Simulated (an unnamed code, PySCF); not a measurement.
H4Cl3GeNOSi (SMILES N[SiH2][O][Ge]([Cl])([Cl])[Cl]), singlet, at a GFN2-xTB geometry, with bond 8-1 at 2.4 times its length. Base run: CASSCF(6,6)/STO-3G (PySCF).

Here is a job for PySCF.
```python
from pyscf import gto, scf, mcscf
import numpy

mol = gto.M(
    atom='''
Si   -2.44427868   -0.26499174    1.00414765
N    -3.10892372    0.06753257   -0.54278124
O    -0.84605184    0.10858331    0.93466717
Ge    0.57312251    0.03417900   -0.02310143
Cl    0.84783351   -1.91851327   -0.76524516
Cl    2.11650960    0.59919920    1.28240121
Cl    0.37065299    1.41373498   -1.61055316
H    -3.36420490    1.75840040    3.72398713
H    -2.58916340   -1.70080969    1.22439503
H    -2.77487005    0.86264268   -1.06646191
H    -4.09245680   -0.07031543   -0.70428589
''',
    basis='sto-3g',
    verbose=4,
)

mf = scf.RHF(mol)
mf.kernel()
mc = mcscf.CASSCF(mf, 6, 6)
mc.fix_spin_(ss=0.0)
mc.kernel()
occ = numpy.linalg.eigvalsh(mc.fcisolver.make_rdm1(mc.ci, mc.ncas, mc.nelecas))[::-1]
ss = mc.fcisolver.spin_square(mc.ci, mc.ncas, mc.nelecas)[0]
print('natural occupations', occ.round(4), ' <S^2>', round(ss, 4))
```

Programs used: unnamed code, PySCF; a row that names a program was run with it.

Variants of this job, named by their change:

| change | ΔE vs base (mEh) | natural occupations | <S^2> of the state |
|---|---|---|---|
| base | 0.000 | 1.99 1.98 1.14 0.86 0.02 0.01 | 0.00 |
| orbitals = fixed (CASCI) | ___ | 2.00 2.00 1.14 0.86 0.00 0.00 | 0.00 |
| orbitals = fixed (CASCI); correction = SC-NEVPT2 | ___ | 2.00 2.00 1.14 0.86 0.00 0.00 | 0.00 |
| start = MP2 natural orbitals | -17.542 | 1.98 1.98 1.14 0.86 0.02 0.02 | 0.00 |
| active space = 6 electrons, 7 orbitals | -0.509 | 1.99 1.98 1.14 0.86 0.02 0.01 0.00 | 0.00 |
| conv_tol = 1e-5 | 0.000 | 1.99 1.98 1.14 0.86 0.02 0.01 | 0.00 |
| active space = 6 electrons, 4 orbitals | 15.304 | 2.00 2.00 1.14 0.86 | 0.00 |
| code = unnamed | -17.516 | - | - |
| active space = 2 electrons, 2 orbitals | 15.327 | 1.14 0.86 | 0.00 |
| solver = newton | 0.062 | 1.99 1.99 1.14 0.86 0.02 0.01 | 0.00 |
| fix_spin_ = off | 0.000 | 1.99 1.98 1.14 0.86 0.02 0.01 | 0.00 |

Problem. Complete the blanks.

Solution. 
- orbitals = fixed (CASCI), ΔE vs base (mEh): 20.800
- orbitals = fixed (CASCI); correction = SC-NEVPT2, ΔE vs base (mEh): -143.5

Active orbitals are taken around the Fermi level unless the row says otherwise; CASSCF can end in different local minima, and two programs can end on different orbitals. State-averaged rows give the lowest state.
